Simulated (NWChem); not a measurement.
|  | SMILES | formula | geometry optimised at |
|---|---|---|---|
| A | [OH][AlH][Br] | AlH2OBr | PBE0/def2-SVP |
| B | C[O][MgH] | CH4MgO | B3LYP/6-31G* (spherical d) |
| C | [F][GeH]([Cl])[Cl] | GeHCl2F | PBE0/def2-SVP |
| D | [SiH3][SiH](Cl)Cl | Si2H4Cl2 | PBE-D3(BJ)/def2-SVP |

Q: Rank by static isotropic polarisability, lowest first, as NWChem gives it at BHandHLYP/aug-cc-pVDZ. Flexible species stand in one conformer each, which need not be the lowest.

A: B (43.4 bohr³), A (48.9 bohr³), C (53.9 bohr³), D (83.3 bohr³)
